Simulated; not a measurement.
Reactions of F₂GeH₅NSi, SMILES `F[SiH](F)[NH][GeH3]`.

Isolated molecules relaxed with PBE0-D4/def2-TZVP; ΔE leaves out vibrations. CCSD(T)/CBS adds triple-zeta CCSD(T) − MP2 to the extrapolated MP2 energy (def2 sets, frozen cores). This one scheme is used for every species. For Ge outer-core shells are correlated without core-valence functions, which leaves a few kJ/mol of doubt a bond. Scalar relativity is left out up to krypton. Each species was taken in one conformer, which may not be the lowest.

```
                                                                        reaction  CCSD/CBS(def2) (kJ/mol)
      `F[SiH](F)[NH][GeH3]` + `O[SiH](O)O` → `O[SiH](O)[O][GeH3]` + `N[SiH](F)F`                      -26
           `F[SiH](F)[NH][GeH3]` + `N[SiH3]` → `[SiH3][NH][GeH3]` + `N[SiH](F)F`                        1
                      `F[SiH](F)[NH][GeH3]` + `BO` → `B[O][GeH3]` + `N[SiH](F)F`                      -12
      `F[SiH](F)[NH][GeH3]` + `C=C[SiH2]S` → `C=C[SiH2][S][GeH3]` + `N[SiH](F)F`                      -40
    `F[SiH](F)[NH][GeH3]` + `N[SiH](O)O` → `O[SiH](O)N[SiH](F)F` + `[NH2][GeH3]`                        5
              `F[SiH](F)[NH][GeH3]` + `C=C=N` → `C=C=N[SiH](F)F` + `[NH2][GeH3]`                       14
                      `F[SiH](F)[NH][GeH3]` + NH₃ → `N[SiH](F)F` + `[NH2][GeH3]`                       15
            `F[SiH](F)[NH][GeH3]` + `[SiH3]S` → `[SiH3][S][GeH3]` + `N[SiH](F)F`                      -40
`F[SiH](F)[NH][GeH3]` + `O[SiH2][SiH2]F` → `O[SiH2][GeH3]` + `F[SiH2]N[SiH](F)F`                      -94
    `F[SiH](F)[NH][GeH3]` + `C=C[SiH2]O` → `C=C[SiH2]O[SiH](F)F` + `[NH2][GeH3]`                      -56
```

**Question.** Give the CCSD(T)/CBS values in the same order. (Estimate.)

**Answer.** The program gave: -25, 1, -11, -42, 5, 14, 16, -41, -94, -55 kJ/mol.

Largest T1 diagnostic: 0.015, for `C=C=N`.

Wall times of runs on species here (4 to 13 atoms): PBE0-D4/def2-TZVP relaxation (23 runs), 2.4 s to 2.1 min each on 2 to 4 threads, plus one NVIDIA H100 GPU for 4 of the runs; PBE0-D4/def2-TZVP vibrational analysis (18 runs), 7.5 s to 4 min each on 2 to 4 threads, plus one NVIDIA H100 GPU for one of the runs. They ran on various AMD EPYC, Arm Neoverse and Intel Xeon processors (where recorded). Some hosts and some GPUs were shared, so the times are rough. The program was a development build.
